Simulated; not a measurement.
Values are calculated unless marked as measured or tabulated.
As, 33 electrons, occupied as [Ar] 3d8 4s2 4p3 5p2 (not the ground configuration).

Level of theory: scalar-relativistic Kohn-Sham, PBEsol, spin-unpolarised, spherical densities, finite nucleus; Fermi nuclear charge, rms radius 4.0968 fm (a radial shooting solver on a logarithmic mesh with Libxc functionals).

Energy parts (eV):
total: -61362.300
kinetic: 62543.334
electron-nucleus: -146942.308
Hartree: 25222.939
exchange-correlation: -2186.266

Orbitals (lengths in bohr, moments of r in powers of bohr; r(max) is where P^2 peaks):
| orbital | occ. | eigenvalue (eV) | <r^2> | r(max) | <1/r> |
|---|---|---|---|---|---|
| 1s | 2 | -11750.03 | 0.002790 | 0.02975 | 33.45 |
| 2s | 2 | -1528.393 | 0.04853 | 0.1702 | 7.363 |
| 2p | 6 | -1345.645 | 0.03849 | 0.1364 | 7.217 |
| 3s | 2 | -226.1845 | 0.3987 | 0.5181 | 2.426 |
| 3p | 6 | -169.2682 | 0.4248 | 0.5157 | 2.284 |
| 3d | 8 | -75.6421 | 0.4852 | 0.4632 | 2.015 |
| 4s | 2 | -29.9116 | 3.162 | 1.464 | 0.7975 |
| 4p | 3 | -17.5764 | 4.325 | 1.657 | 0.6783 |
| 5s | 0 | -4.0080 | 26.54 | 4.265 | 0.2630 |
| 4d | 0 | -2.7715 | 16.12 | 2.541 | 0.3707 |
| 5p | 2 | -2.0955 | 42.39 | 5.422 | 0.2042 |

The highest occupied level is 5p at -2.096 eV. The configuration is held as typed, so some empty levels lie below it. The density falls to 0.001 e/bohr^3 at r = 5.77 bohr. Summed over all electrons, <r^2> = 111.6 bohr^2, which gives a Langevin (diamagnetic) susceptibility term of -88.4 x 10^-6 cm^3/mol. The electron density at the nucleus is 3.597e+04 e/bohr^3 (large components only).

Cost: the calculation behind this took 0.14 s of wall time on one thread (processor not recorded).
